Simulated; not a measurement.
Relaxation of C2H11NSi2 (intended: SMILES C[SiH2][SiH2]CN; every atom displaced at random, sigma 0.30 A). Method: B3LYP (VWN5)/def2-TZVP, restricted as run.

Input:
```yaml
crystal:
  periodic: [false, false, false]
  atoms:
    - { symbol: C, position_ang: [-3.0751, 0.7486, 0.195] }
    - { symbol: Si, position_ang: [-1.4873, -0.3452, -1.1901] }
    - { symbol: Si, position_ang: [0.3083, 0.4537, 1.214] }
    - { symbol: C, position_ang: [2.0969, -0.5576, -0.1445] }
    - { symbol: N, position_ang: [2.3881, 0.7831, -0.616] }
    - { symbol: H, position_ang: [-3.5965, 0.688, -1.4305] }
    - { symbol: H, position_ang: [-3.0484, -0.5291, 0.1762] }
    - { symbol: H, position_ang: [-2.9158, 1.4328, 0.749] }
    - { symbol: H, position_ang: [-0.1585, 0.8243, -1.7144] }
    - { symbol: H, position_ang: [-0.9624, -1.658, -1.0313] }
    - { symbol: H, position_ang: [0.2178, 1.3272, 2.1231] }
    - { symbol: H, position_ang: [-0.0772, -0.9362, 1.9037] }
    - { symbol: H, position_ang: [2.9145, -0.93, 1.2812] }
    - { symbol: H, position_ang: [2.1835, -1.6274, 0.0707] }
    - { symbol: H, position_ang: [3.2103, -0.2902, -0.2552] }
    - { symbol: H, position_ang: [2.0017, 0.6161, -1.331] }
basis:
  gaussian: { orbitals: def2-TZVP }
hamiltonian:
  xc: b3lyp5
magnetization:
  spin_polarized: false
relax:
  f_tol: 0.004
  max_steps: 150
  escape_saddle: false
```

Output:

```
[...]
these checks for a lower state are left out or cut short: starts, cluster_reference, orbital_swaps, neighbouring_geometries, increment
integrals: 0.18 GiB planned
1521 factors; their error is unknown
mean field: 1.48 GiB planned
mean field -19496.19816360 eV, -716.4720675145 hartree, gradient 2.4e-5 eV, S^2 0.000000; 0 other end points of the search recorded, 0 dependent functions left out
the calculation of the forces begins
reference -19496.19849192 eV, -716.4720795800 hartree; 29, 29 occupied and 204, 204 virtual orbitals, 1521 factors
relax step  12: F+E_penalty+E_count = -19496.19816360 eV  Δ(F+E_penalty+E_count) = -1.849e-3 eV  max|allowed force component| = 3.387e-2 eV/Å  Δτ_max = 0.0367 Å  (29 SCF iters, accepted)
these checks for a lower state are left out or cut short: starts, cluster_reference, orbital_swaps, neighbouring_geometries, increment
integrals: 0.18 GiB planned
1521 factors; their error is unknown
mean field: 1.48 GiB planned
mean field -19496.19843927 eV, -716.4720776452 hartree, gradient 2.3e-5 eV, S^2 0.000000; 0 other end points of the search recorded, 0 dependent functions left out
the calculation of the forces begins
reference -19496.19876765 eV, -716.4720897129 hartree; 29, 29 occupied and 204, 204 virtual orbitals, 1521 factors
relax step  13: F+E_penalty+E_count = -19496.19843927 eV  Δ(F+E_penalty+E_count) = -2.757e-4 eV  max|allowed force component| = 5.544e-3 eV/Å  Δτ_max = 0.0165 Å  (30 SCF iters, accepted)
these checks for a lower state are left out or cut short: starts, cluster_reference, orbital_swaps, neighbouring_geometries, increment
integrals: 0.18 GiB planned
1521 factors; their error is unknown
mean field: 1.48 GiB planned
mean field -19496.19868333 eV, -716.4720866143 hartree, gradient 2.3e-5 eV, S^2 0.000000; 0 other end points of the search recorded, 0 dependent functions left out
the calculation of the forces begins
reference -19496.19901171 eV, -716.4720986819 hartree; 29, 29 occupied and 204, 204 virtual orbitals, 1521 factors
relax step  14: F+E_penalty+E_count = -19496.19868333 eV  Δ(F+E_penalty+E_count) = -2.441e-4 eV  max|allowed force component| = 2.164e-2 eV/Å  Δτ_max = 0.0329 Å  (29 SCF iters, accepted)
these checks for a lower state are left out or cut short: starts, cluster_reference, orbital_swaps, neighbouring_geometries, increment
integrals: 0.18 GiB planned
1521 factors; their error is unknown
mean field: 1.48 GiB planned
mean field -19496.19878645 eV, -716.4720904040 hartree, gradient 2.3e-5 eV, S^2 0.000000; 0 other end points of the search recorded, 0 dependent functions left out
the calculation of the forces begins
reference -19496.19911465 eV, -716.4721024648 hartree; 29, 29 occupied and 204, 204 virtual orbitals, 1521 factors
relax step  15: F+E_penalty+E_count = -19496.19878645 eV  Δ(F+E_penalty+E_count) = -1.031e-4 eV  max|allowed force component| = 1.813e-2 eV/Å  Δτ_max = 0.0242 Å  (30 SCF iters, accepted)
these checks for a lower state are left out or cut short: starts, cluster_reference, orbital_swaps, neighbouring_geometries, increment
integrals: 0.18 GiB planned
1521 factors; their error is unknown
mean field: 1.48 GiB planned
mean field evaluation 128: about -19496.1986 eV, gradient 4.2e-1 eV
mean field -19496.19887584 eV, -716.4720936890 hartree, gradient 2.3e-5 eV, S^2 0.000000; 0 other end points of the search recorded, 0 dependent functions left out
the calculation of the forces begins
reference -19496.19920375 eV, -716.4721057393 hartree; 29, 29 occupied and 204, 204 virtual orbitals, 1521 factors
relax step  16: F+E_penalty+E_count = -19496.19887584 eV  Δ(F+E_penalty+E_count) = -8.939e-5 eV  max|allowed force component| = 1.592e-2 eV/Å  Δτ_max = 0.0278 Å  (30 SCF iters, accepted)
these checks for a lower state are left out or cut short: starts, cluster_reference, orbital_swaps, neighbouring_geometries, increment
integrals: 0.18 GiB planned
1521 factors; their error is unknown
mean field: 1.48 GiB planned
mean field -19496.19889324 eV, -716.4720943282 hartree, gradient 2.3e-5 eV, S^2 0.000000; 0 other end points of the search recorded, 0 dependent functions left out
the calculation of the forces begins
reference -19496.19922088 eV, -716.4721063690 hartree; 29, 29 occupied and 204, 204 virtual orbitals, 1521 factors
relax step  17: F+E_penalty+E_count = -19496.19889324 eV  Δ(F+E_penalty+E_count) = -1.739e-5 eV  max|allowed force component| = 1.943e-2 eV/Å  Δτ_max = 0.0195 Å  (30 SCF iters, accepted)
these checks for a lower state are left out or cut short: starts, cluster_reference, orbital_swaps, neighbouring_geometries, increment
integrals: 0.18 GiB planned
1521 factors; their error is unknown
mean field: 1.48 GiB planned
mean field -19496.19893434 eV, -716.4720958388 hartree, gradient 2.3e-5 eV, S^2 0.000000; 0 other end points of the search recorded, 0 dependent functions left out
the calculation of the forces begins
reference -19496.19926199 eV, -716.4721078796 hartree; 29, 29 occupied and 204, 204 virtual orbitals, 1521 factors
relax step  18: F+E_penalty+E_count = -19496.19893434 eV  Δ(F+E_penalty+E_count) = -4.111e-5 eV  max|allowed force component| = 6.247e-3 eV/Å  Δτ_max = 0.0051 Å  (31 SCF iters, accepted)
these checks for a lower state are left out or cut short: starts, cluster_reference, orbital_swaps, neighbouring_geometries, increment
integrals: 0.18 GiB planned
1521 factors; their error is unknown
mean field: 1.48 GiB planned
mean field -19496.19894303 eV, -716.4720961582 hartree, gradient 2.3e-5 eV, S^2 0.000000; 0 other end points of the search recorded, 0 dependent functions left out
the calculation of the forces begins
reference -19496.19927068 eV, -716.4721081989 hartree; 29, 29 occupied and 204, 204 virtual orbitals, 1521 factors
relax step  19: F+E_penalty+E_count = -19496.19894303 eV  Δ(F+E_penalty+E_count) = -8.691e-6 eV  max|allowed force component| = 5.044e-3 eV/Å  Δτ_max = 0.0022 Å  (31 SCF iters, accepted)
these checks for a lower state are left out or cut short: starts, cluster_reference, orbital_swaps, neighbouring_geometries, increment
integrals: 0.18 GiB planned
1521 factors; their error is unknown
mean field: 1.48 GiB planned
mean field evaluation 160: about -19496.1989 eV, gradient 2.3e-5 eV
mean field -19496.19894665 eV, -716.4720962910 hartree, gradient 2.3e-5 eV, S^2 0.000000; 0 other end points of the search recorded, 0 dependent functions left out
the calculation of the forces begins
reference -19496.19927430 eV, -716.4721083319 hartree; 29, 29 occupied and 204, 204 virtual orbitals, 1521 factors
relax step  20: F+E_penalty+E_count = -19496.19894665 eV  Δ(F+E_penalty+E_count) = -3.614e-6 eV  max|allowed force component| = 7.901e-4 eV/Å  Δτ_max = 0.0009 Å  (31 SCF iters, accepted)
integrals: 0.18 GiB planned
1521 factors; their error is unknown
mean field: 1.48 GiB planned
mean field -19496.19894665 eV, -716.4720962910 hartree, gradient 2.3e-5 eV, S^2 0.000000; 1 other end points of the search recorded, 0 dependent functions left out
the calculation of the forces begins
reference -19496.19927430 eV, -716.4721083319 hartree; 29, 29 occupied and 204, 204 virtual orbitals, 1521 factors
Total energy: -19496.19927430 eV, -716.4721083319 hartree
Atom 0 at    -2.904007     0.509779    -0.205100 Å, force     0.000151     0.000051     0.000290 eV/Å
Atom 1 at    -1.189401    -0.067000    -0.739750 Å, force    -0.000272    -0.000162    -0.000455 eV/Å
Atom 2 at     0.338511    -0.149178     1.054333 Å, force     0.000528    -0.000120     0.000180 eV/Å
Atom 3 at     2.107964    -0.558690     0.494046 Å, force    -0.000790     0.000099    -0.000501 eV/Å
Atom 4 at     2.617717     0.442714    -0.452019 Å, force     0.000028     0.000040    -0.000481 eV/Å
Atom 5 at    -3.587296     0.530406    -1.056637 Å, force     0.000177    -0.000002     0.000023 eV/Å
Atom 6 at    -3.324087    -0.158451     0.549309 Å, force    -0.000087    -0.000027     0.000021 eV/Å
Atom 7 at    -2.862293     1.514485     0.220086 Å, force     0.000004     0.000008    -0.000134 eV/Å
Atom 8 at    -0.667623     0.842130    -1.798244 Å, force    -0.000012     0.000047     0.000081 eV/Å
Atom 9 at    -1.283596    -1.420516    -1.353909 Å, force     0.000089     0.000131     0.000068 eV/Å
Atom 10 at     0.327241     1.147504     1.780915 Å, force    -0.000153    -0.000080    -0.000109 eV/Å
Atom 11 at    -0.104594    -1.205664     2.006787 Å, force    -0.000042     0.000114     0.000075 eV/Å
Atom 12 at     2.734171    -0.532758     1.391154 Å, force     0.000134     0.000008     0.000103 eV/Å
Atom 13 at     2.141175    -1.595796     0.125958 Å, force     0.000096     0.000029    -0.000006 eV/Å
Atom 14 at     3.579189     0.249318    -0.708480 Å, force    -0.000047     0.000146     0.000065 eV/Å
Atom 15 at     2.076827     0.451816    -1.308549 Å, force     0.000196    -0.000281     0.000780 eV/Å
Dipole moment:     0.021758    -0.178066    -0.117844 e Å
```

Vibrations at the relaxed geometry, end of the output:

```
Atom 9 at    -1.283596    -1.420516    -1.353908 Å, force     0.000030     0.000120     0.000097 eV/Å
Atom 10 at     0.327242     1.147504     1.780915 Å, force    -0.000133    -0.000142    -0.000100 eV/Å
Atom 11 at    -0.104594    -1.205664     2.006787 Å, force    -0.000140     0.000127    -0.000000 eV/Å
Atom 12 at     2.734171    -0.532758     1.391154 Å, force     0.000161    -0.000010     0.000100 eV/Å
Atom 13 at     2.141175    -1.595796     0.125958 Å, force     0.000139     0.000024    -0.000028 eV/Å
Atom 14 at     3.579189     0.249318    -0.708480 Å, force    -0.000046     0.000148     0.000053 eV/Å
Atom 15 at     2.076827     0.451816    -1.308549 Å, force     0.000231    -0.000406     0.000859 eV/Å
Dipole moment:     0.021759    -0.178068    -0.117847 e Å
Vibrations: 35.02 76.43 106.66 155.88 171.17 239.26 287.27 359.99 412.20 500.39 601.08 631.36 667.79 681.05 718.46 762.98 808.16 885.34 895.48 909.22 943.82 952.58 1054.09 1106.18 1257.73 1290.35 1346.31 1463.35 1463.55 1481.79 1663.82 2179.84 2182.19 2187.81 2202.69 2941.50 3030.94 3039.65 3102.07 3104.19 3480.21 3556.25 cm⁻¹, zero-point energy 3.405604 eV
```

Outcome: the intended bonds are there; minimum. Another start of this set ends 1.99 kJ/mol lower at this level (NC[SiH2]C[SiH3]; C1). Bonds are judged by distance (1.2 times the sum of covalent radii, 1.32 for bridging hydrogen, 1.5 where pieces are held stiffly; atoms across a flat four-ring of two O, N, S or halogen bridges, and doubly bridged s-block atoms, are not joined).
